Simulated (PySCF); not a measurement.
Li(OH) (HLiO), SMILES [Li][OH]. Atoms are numbered in the order given.

```xyz
3

Li     0.0000     0.0000     1.2700
O      0.0000     0.0000    -0.3176
H      0.0000     0.0000    -1.2691
```
Charge 0, spin multiplicity 1.

The structure is a stationary point at r2SCAN-D4/def2-TZVPD. The isomer is the one that the SMILES or the coordinates give; other isomers of the formula were not compared.

Computed with HF/def2-TZVPD in PySCF.

Atomic charges (e):

```
atom  meta-Löwdin    IAO
----  -----------  -----
Li1          0.90   0.93
O2          -1.21  -1.27
H3           0.31   0.34
```
